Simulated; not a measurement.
Consider the ligand exchange at the Si–C bond: `[SiH3]C1=NC1` + `F[SiH](F)S` → `F[SiH](F)S[SiH3]` + `C1=NC1`.

Computed with an electronic-structure code on PBE0-D4/def2-TZVP structures; ΔE is electronic, products minus reactants. CCSD(T)/CBS adds triple-zeta CCSD(T) − MP2 to the extrapolated MP2 energy (def2 sets, frozen cores). Functionals use def2-TZVPP. B3LYP here is the variant with VWN-RPA as its local correlation; programs differ in this. One conformer a species, not always the lowest.

`[SiH3]C1=NC1`:

```xyz
9

Si   -0.789    0.709   -1.093
C     0.060   -0.404    0.130
N     0.177   -1.617    0.436
C     0.940   -0.629    1.275
H    -1.635    1.658   -0.329
H     0.260    1.458   -1.827
H    -1.609   -0.103   -2.023
H     0.576   -0.462    2.284
H     2.019   -0.610    1.147
```

`F[SiH](F)S`:

```xyz
6

F    -1.057   -0.294   -1.299
Si   -0.455    0.209    0.077
F    -0.904   -0.869    1.149
S     1.642    0.367   -0.016
H    -1.027    1.518    0.421
H     1.802   -0.931   -0.331
```

`F[SiH](F)S[SiH3]`:

```xyz
9

F    -0.970    0.748   -1.599
Si   -1.579    0.201   -0.238
F    -1.850   -1.341   -0.485
S    -0.242    0.510    1.349
Si    1.571   -0.137    0.376
H    -2.860    0.868    0.036
H     2.164    0.978   -0.398
H     1.285   -1.286   -0.515
H     2.480   -0.540    1.474
```

`C1=NC1`:

Z-matrix (Å, degrees):
```
C
N 1 1.527
C 1 1.442 2 49.5
H 1 1.086 2 116.4 3 -108.9
H 1 1.086 2 116.4 3 108.8
H 3 1.082 1 152.1 2 -180.0
```

Task: Is it downhill or uphill in electronic energy at CCSD(T)/CBS, and by how much? (Estimate.)

Result: The calculation gave: Downhill: ΔE = -11.0 kcal/mol.

Task: What do these levels give: B3LYP-D4, ωB97M-V, PBE, HF/def2-TZVPP, CCSD(T)/def2-TZVPP, MP2/CBS(def2)? (Estimate.)

Result: Computed: B3LYP-D4 -10.4, ωB97M-V -11.0, PBE -10.0, HF/def2-TZVPP -10.2, CCSD(T)/def2-TZVPP -10.1, MP2/CBS(def2) -11.7 kcal/mol.

Largest T1 diagnostic among the species: 0.012.

From PBE to PBE0 (25 % exact exchange), in def2-TZVPP and without D4, ΔE moves by −0.7 kcal/mol. The D4 term adds −1.2 kcal/mol with B3LYP and −0.6 kcal/mol with PBE0; it sums over pairs of atoms, weighted by their polarisabilities, and B3LYP, whose exchange is more repulsive, gets the larger term.

Wall times of runs on species here (6 to 9 atoms): PBE0-D4/def2-TZVPP single point (4 runs), 1.1 to 2.4 s each on 2 to 4 threads; B3LYP-D4/def2-TZVPP single point (4 runs), 1.4 to 3.5 s each on 2 to 4 threads; B97M-V/def2-TZVPP single point (3 runs), 3.7 to 6 s each on 2 threads; PBE0-D4/def2-TZVP relaxation (4 runs), 7 to 19 s each on 2 to 4 threads; CCSD(T)/def2-TZVPP single point (4 runs), 8.5 to 37 s each on 2 to 4 threads; PBE0-D4/def2-TZVP vibrational analysis (3 runs), 30 to 78 s each on 2 threads. They ran on various AMD EPYC, Arm Neoverse and Intel Xeon processors (where recorded). Some hosts were shared, and the program was a development build.
